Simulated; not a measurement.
Reactions of ClH2O3Ta (`[O]=[Ta]([OH])([OH])[Cl]`).

Gas-phase electronic energies from the program, PBE0-D4/def2-TZVP geometries. CCSD(T)/CBS is the MP2 limit (def2-TZVPP, def2-QZVPP) plus CCSD(T) − MP2 in def2-TZVPP, frozen cores. This one scheme is used for every species. Functionals use def2-TZVPP. def2 core potentials past Kr. For Ge, Ta outer-core shells are correlated without core-valence functions, which leaves a few kJ/mol of doubt a bond. Scalar relativity is left out up to krypton. One conformer a species, not always the lowest.

| reaction | LDA (SPW92) (kJ/mol) | B97M-V (kJ/mol) | MP2/CBS(def2) (kJ/mol) |
| --- | --- | --- | --- |
| `[O]=[Ta]([OH])([OH])[Cl]` + H–F → `[O]=[Ta]([OH])([F])[Cl]` + H₂O | -39 | -49 | -35 |
| `[O]=[Ta]([OH])([OH])[Cl]` + H–F → `[O]=[Ta]([OH])([OH])[F]` + HCl | -39 | -41 | -18 |
| `[O]=[Ta]([OH])([OH])[Cl]` + `C[O][GeH]([OH])[OH]` → `[O]=[Ta]([OH])([OH])[OH]` + `C[O][GeH]([OH])[Cl]` | -2 | 3 | 8 |
| `[O]=[Ta]([OH])([OH])[Cl]` + H₂O → `[O]=[Ta]([OH])([OH])[OH]` + HCl | 35 | 42 | 50 |
| `[O]=[Ta]([OH])([OH])[Cl]` + CH₄ → `[CH3][Ta](=[O])([OH])[OH]` + HCl | 143 | 160 | 157 |
| `[O]=[Ta]([OH])([OH])[Cl]` + HCl → `[O]=[Ta]([OH])([Cl])[Cl]` + H₂O | -27 | -33 | -43 |
| `[O]=[Ta]([OH])([OH])[Cl]` + `CBC=O` → `[CH3][Ta](=[O])([OH])[OH]` + `O=CBCl` | 60 | 72 | 65 |
| `[O]=[Ta]([OH])([OH])[Cl]` + NH₃ → `[NH2][Ta](=[O])([OH])[OH]` + HCl | 53 | 69 | 66 |

**Question.** Give the CCSD(T)/CBS values in the same order. (Estimate.)

**Answer.** Computed: -38, -30, 4, 42, 146, -35, 58, 59 kJ/mol.

Largest T1 diagnostic: 0.020, for `[O]=[Ta]([OH])([OH])[F]`.

Wall times of runs on species here (2 to 11 atoms): CCSD(T)/def2-QZVPP single point (5 runs), 0.75 to 10 s each on 2 threads; CCSD(T)/def2-TZVPP single point (16 runs), 0.25 s to 6.3 min each on 2 to 4 threads. They ran on various AMD EPYC, Arm Neoverse and Intel Xeon processors (where recorded). Some hosts were shared, so the times are rough. The program was a development build.
